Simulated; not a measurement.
Po V, configuration [Hg].

Calculated with a radial shooting solver on a logarithmic mesh with Libxc functionals: non-relativistic Kohn-Sham, exchange-only PBE, spin-polarised, spherical densities, point nucleus; relativity is left out, which matters for an element this heavy.

Energy parts (eV):
part                   energy
total              -562515.19
kinetic             562515.19
electron-nucleus  -1334803.55
Hartree             219859.44
exchange            -10086.27

Orbitals (lengths in bohr, moments of r in powers of bohr):
orbital	occ.	eigenvalue (eV)	<1/r>
1s	2	-83116.82	83.45
2s	2	-14122.00	19.70
2p	6	-13614.66	19.74
3s	2	-3435.638	7.683
3p	6	-3192.812	7.642
3d	10	-2739.484	7.582
4s	2	-812.8864	3.405
4p	6	-705.1470	3.322
4d	10	-505.7764	3.152
4f	14	-234.1077	2.860
5s	2	-174.9683	1.484
5p	6	-137.5293	1.382
5d	10	-75.4615	1.141
6s	2	-47.1725	0.6075

The highest occupied level is 6s at -47.172 eV. Summed over all electrons, <r^2> = 39.86 bohr^2, which gives a Langevin (diamagnetic) susceptibility term of -31.6 x 10^-6 cm^3/mol. Virial ratio -V/T = 2.00000. The electron density at the nucleus is 4.264e+05 e/bohr^3. The density falls to 0.001 e/bohr^3 at r = 3.49 bohr.

Timing: the calculation behind this took 0.4 s of wall time on one thread (processor not recorded).
